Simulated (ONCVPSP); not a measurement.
# LDA (Perdew-Zunger) ONCV dataset for Pb, scalar-relativistic all-electron reference.

Input for ONCVPSP 4.0.1:

```
# ATOM AND REFERENCE CONFIGURATION
# atsym  z   nc   nv     iexc    psfile
  Pb 82.00   13    2        3      upf
#
#   n    l    f
    1    0    2.00
    2    0    2.00
    2    1    6.00
    3    0    2.00
    3    1    6.00
    3    2   10.00
    4    0    2.00
    4    1    6.00
    4    2   10.00
    4    3   14.00
    5    0    2.00
    5    1    6.00
    5    2   10.00
    6    0    2.00
    6    1    2.00
#
# PSEUDOPOTENTIAL AND OPTIMIZATION
# lmax
    2
#
#   l,   rc,      ep,       ncon, nbas, qcut
    0    1.55    0.00    4    9    5.30
    1    2.85    0.00    5    9    2.80
    2    3.05    0.03    4    7    3.00
#
# LOCAL POTENTIAL
# lloc, lpopt,  rc(5),   dvloc0
    4    5    1.25    0.00
#
# VANDERBILT-KLEINMAN-BYLANDER PROJECTORs
# l, nproj, debl
    0    2    0.80
    1    2    2.10
    2    2    3.30
#
# MODEL CORE CHARGE
# icmod, fcfact, rcfact
    3    3.00    1.60
#
# LOG DERIVATIVE ANALYSIS
# epsh1, epsh2, depsh
   -2.00    5.00    0.02
#
# OUTPUT GRID
# rlmax, drl
    6.00    0.01
#
# TEST CONFIGURATIONS
# ncnf
    4
# nvcnf
#   n    l    f
    2
    6    0    2.00
    6    1    1.00
#
    2
    6    0    2.00
    6    1    0.00
#
    2
    6    0    1.00
    6    1    0.00
#
    2
    6    0    2.00
    6    1    1.50
#
```

Command:

```bash
oncvpsp.x < Pb.dat > Pb.out
```

The program printed (shortened: citation, most of the input echo, consistency checks and plot data are left out):

```
ONCVPSP  (Optimized Norm-Conservinng Vanderbilt PSeudopotential)
scalar-relativistic version 4.0.1

#   n    l    f        energy (Ha)
    1    0    2.00    -3.2364885E+03
    2    0    2.00    -5.7892844E+02
    2    1    6.00    -4.9670031E+02
    3    0    2.00    -1.3895969E+02
    3    1    6.00    -1.1539005E+02
    3    2   10.00    -9.1331780E+01
    4    0    2.00    -3.1432777E+01
    4    1    6.00    -2.3707992E+01
    4    2   10.00    -1.4771326E+01
    4    3   14.00    -4.8971832E+00
    5    0    2.00    -5.3074417E+00
    5    1    6.00    -3.1588589E+00
    5    2   10.00    -7.8228232E-01
    6    0    2.00    -4.5289292E-01
    6    1    2.00    -1.3634936E-01

Reference configufation results
  iterations    22
  all-electron total energy (Ha)   -2.08707018D+04

Begin loop to  construct optimized pseudo wave functions
and semi-local pseudopoentials for all angular momenta

   Wellstate for l =  0  n =  7
     eigenvalue =   0.3471
     asymptotic potential =   0.8471
     half-point radius =  5.1407

Calculating optimized projector #   1

 for l=   0

    Fraction of norm inside rc  0.147834
    Optimizing pswf for qcut=   5.31 a_B^-1,  ecut=  14.09 Ha

optimize: ERROR ps0norm > uunorm, code will stop
```

The run stopped because the continuity conditions at rc already need more norm inside rc than the all-electron wave has, so norm conservation cannot be met.

The run took about 0.4 s on one core of a shared server CPU.
